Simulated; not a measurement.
Reaction (redistribution): `C[Se][SiH3]` + `[F][Al]([F])[SeH]` → `C[Se][Al]([F])[F]` + `[SiH3][SeH]`

Computed with an electronic-structure code on PBE0-D4/def2-TZVP structures; ΔE is electronic, products minus reactants. CCSD(T)/CBS adds triple-zeta CCSD(T) − MP2 to the extrapolated MP2 energy (def2 sets, frozen cores). Functionals use def2-TZVPP. HSE06 is defined as in plane-wave codes. For Se outer-core shells are correlated without core-valence functions, which leaves a few kJ/mol of doubt a bond. Scalar relativity is left out up to krypton. Each species was taken in one conformer, which may not be the lowest.

`C[Se][SiH3]`:

```xyz
9

C     0.974   -1.057    0.710
Se    0.806   -0.388   -1.123
Si   -0.926    1.020   -0.728
H     1.216   -0.242    1.389
H     1.790   -1.778    0.700
H     0.055   -1.552    1.017
H    -1.242    1.670   -2.023
H    -0.559    2.048    0.283
H    -2.114    0.279   -0.226
```

`[F][Al]([F])[SeH]`:

```xyz
5

F     0.899    1.626    1.186
Al    0.068    0.612    0.208
F    -1.146    1.209   -0.715
Se    0.621   -1.605    0.155
H    -0.441   -1.842   -0.834
```

`C[Se][Al]([F])[F]`:

Z-matrix (Å, degrees):
```
C
Se 1 1.970
H 1 1.087 2 107.6
H 1 1.087 2 107.8 3 -119.0
H 1 1.087 2 111.0 3 120.4
Al 2 2.275 1 97.6 3 -122.5
F 6 1.643 2 120.0 1 0.3
F 6 1.638 2 121.3 1 -179.8
```

`[SiH3][SeH]`:

Z-matrix (Å, degrees):
```
Si
Se 1 2.279
H 1 1.484 2 111.4
H 1 1.484 2 111.5 3 -122.1
H 1 1.483 2 104.9 3 119.0
H 2 1.469 1 93.0 3 60.4
```

(1) Is it downhill or uphill in electronic energy at CCSD(T)/CBS, and by how much? (Best estimate.)

(2) What do these levels give: LDA (SPW92), r2SCAN-D4, B97M-V, r2SCAN0-D4, HSE06-D4, BHLYP-D4, PBE, HSE06, BHLYP, HF/def2-SVP, HF/CBS(def2), CCSD/CBS(def2)? (Estimate.)

(3) What do rigid-rotor, harmonic-oscillator terms from PBE0-D4/def2-TZVP frequencies (298.15 K, 1 bar) make of the CCSD(T)/CBS value? (An estimate is asked.)

Largest T1 diagnostic among the species: 0.011.

Answers

(1) Computed: Uphill: ΔE = +5.3 kJ/mol.

(2) The program gave: LDA (SPW92) 4.4, r2SCAN-D4 4.7, B97M-V 5.4, r2SCAN0-D4 4.7, HSE06-D4 4.5, BHLYP-D4 3.9, PBE 4.1, HSE06 4.3, BHLYP 3.6, HF/def2-SVP 2.6, HF/CBS(def2) 3.8, CCSD/CBS(def2) 5.2 kJ/mol.

(3) The calculation gave: ΔZPE = 0.0 kJ/mol, ΔH = +6.0 kJ/mol, ΔS = 7 J/(mol·K), ΔG = +3.9 kJ/mol. Modes under 50 cm⁻¹ make the entropy rough.

Leaving LDA and LC-ωPBE aside and taking each functional with its dispersion term where it has one, the values, not all of them listed here, spread over 1.5 kJ/mol, from BHLYP-D4 to revPBE-D4.

Wall times of runs on species here (5 to 9 atoms): revPBE-D4/def2-TZVPP single point (4 runs), 0.9 to 4.4 s each; PBE-D4/def2-TZVPP single point (4 runs), 1.1 to 5.5 s each; CCSD(T)/def2-SVP single point (4 runs), 0.95 to 8 s each; r2SCAN0-D4/def2-TZVPP single point (4 runs), 2.1 to 11 s each; PBE0-D4/def2-TZVP relaxation (4 runs), 6.5 to 39 s each; CCSD(T)/def2-TZVPP single point (4 runs), 10 s to 2.9 min each. They ran on 2 to 4 threads of Arm Neoverse V1 (where recorded). Some hosts were shared, and the program was a development build.
